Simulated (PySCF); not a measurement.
Screening by computed properties: pick the candidate that meets the target.

All species are isolated and taken at one optimised geometry (atoms past krypton carry core potentials, spin–orbit coupling is left out). Electronic properties by PySCF.

The conformers computed, where there is a choice (atom-mapped SMILES and torsion angles):
- `[NH2:1][BH:2][B:3]([Cl:4])[Cl:5]`: N1–B2–B3–Cl4 81°, H–N1–B2–B3 -1°, H–N1–B2–B3 180°
- `[CH3:1][O:2][CH2:3][SiH:4]([O:5][CH3:6])[O:7][CH3:8]`: C1–O2–C3–Si4 179°, O2–C3–Si4–O5 -63°, C3–Si4–O5–C6 71°, C3–Si4–O7–C8 173°

(1) Wanted: electronic spatial extent ⟨r²⟩ about the centre of nuclear charge above 1800 bohr² (wB97X-D/def2-SVPD) and HOMO energy above -10.2 eV (wB97X-D/def2-SVPD), at PBE0-D3(BJ)/def2-SVP geometries. Which candidate meets both?
A. `N#C[BH2-][AsH3+]`
B. `COC[SiH](OC)OC`
C. `C[N+]#[C-]->[Cu][C](F)(F)F`
D. `B(Cl)(Cl)BN`

(2) Wanted: dipole moment above 4 D (wB97X-D/def2-SVPD) and HOMO–LUMO gap above 10.1 eV (wB97X-D/def2-SVPD), at PBE0-D3(BJ)/def2-SVP geometries. Which candidate meets both?
A. `N#C[BH2-][AsH3+]`
B. `COC[SiH](OC)OC`
C. `[O]=[W](=[O])=[O]`
D. `NBB(Cl)Cl`
E. `Fc1c(c(F)c(c(F)c1F)Cl)F`
F. `C[N+]#[C-]->[Cu][C](F)(F)F`

(3) Wanted: static isotropic polarisability above 80 au (wB97X-D/def2-SVPD) and lowest triplet excitation (Tamm–Dancoff) below 3.6 eV (TDA wB97X-D/def2-SVPD), at PBE0-D3(BJ)/def2-SVP geometries. Which candidate meets both?
A. `C[N+]#[C-]->[Cu][C](F)(F)F`
B. `N#C[BH2-][AsH3+]`
C. `[H][Ti+]1234([H])([H])<-[cH]5[cH]->1[cH]->2[cH-]->3[cH]->45`
D. `COC[SiH](OC)OC`
E. `[O]=[W](=[O])=[O]`

(4) Wanted: lowest singlet excitation above 5.2 eV (TDDFT wB97X-D/def2-SVPD) and smallest rotational constant above 0.5 GHz (PBE0-D3(BJ)/def2-SVP), at PBE0-D3(BJ)/def2-SVP geometries. Which candidate meets both?
A. `COC[SiH](OC)OC`
B. `Fc1c(c(F)c(F)c(Cl)c1F)F`
C. `C[N+]#[C-]->[Cu][C](F)(F)F`
D. `NBB(Cl)Cl`

## Answers

(1) C. Computed values:
```
                   species  electronic spatial extent ⟨r²⟩ about the centre of nuclear charge  HOMO energy
          N#C[BH2-][AsH3+]                                                          595 bohr²    -10.41 eV
               B(Cl)(Cl)BN                                                          802 bohr²    -10.03 eV
            COC[SiH](OC)OC                                                         1582 bohr²     -9.53 eV
C[N+]#[C-]->[Cu][C](F)(F)F                                                         1918 bohr²     -8.46 eV
```

(2) A. Computed values:
```csv
species,dipole moment,HOMO–LUMO gap
Fc1c(c(F)c(c(F)c1F)Cl)F,0.25 D,10.02 eV
COC[SiH](OC)OC,0.74 D,11.77 eV
NBB(Cl)Cl,2.74 D,10.27 eV
[O]=[W](=[O])=[O],6.00 D,7.84 eV
N#C[BH2-][AsH3+],6.85 D,11.35 eV
C[N+]#[C-]->[Cu][C](F)(F)F,11.77 D,8.64 eV
```

(3) C. Computed values:
| species | static isotropic polarisability | lowest triplet excitation (Tamm–Dancoff) |
| --- | --- | --- |
| [O]=[W](=[O])=[O] | 44.0 au | 2.63 eV |
| N#C[BH2-][AsH3+] | 64.1 au | 5.91 eV |
| C[N+]#[C-]->[Cu][C](F)(F)F | 69.8 au | 4.01 eV |
| COC[SiH](OC)OC | 87.5 au | 7.11 eV |
| [H][Ti+]1234([H])([H])<-[cH]5[cH]->1[cH]->2[cH-]->3[cH]->45 | 92.6 au | 3.17 eV |

(4) A. Computed values:
```csv
species,lowest singlet excitation,smallest rotational constant
C[N+]#[C-]->[Cu][C](F)(F)F,4.28 eV,0.551 GHz
NBB(Cl)Cl,5.15 eV,1.375 GHz
Fc1c(c(F)c(F)c(Cl)c1F)F,5.30 eV,0.435 GHz
COC[SiH](OC)OC,7.33 eV,0.752 GHz
```

Wall time of the runs: TDDFT wB97X-D/def2-SVPD (7 runs, 4 to 20 atoms), 6 s to 17 min each; PBE0-D3(BJ)/def2-SVP geometry optimisation (4 runs, 8 to 20 atoms), 37 s to 5.6 min each. They ran on one thread of various AMD EPYC, Arm Neoverse and Intel Xeon processors (where recorded). Each time covers all that its run computed. Some hosts were shared with other jobs.
